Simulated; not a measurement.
Species: H2AlO, SMILES `[OH][AlH-]` (charge -1, multiplicity 3).

Q: Give a relaxed geometry from PBE0-D3(BJ)/def2-TZVPD.

A: This is not unique; one that fits is the end point of this relaxation (other conformers can exist; outside a Z-matrix the atoms follow the SMILES, hydrogens last).
Z-matrix (Å, degrees):
```
Al
O 1 1.7797
H 2 0.9570 1 111.07
H 1 1.6309 2 117.65 3 -96.78
```
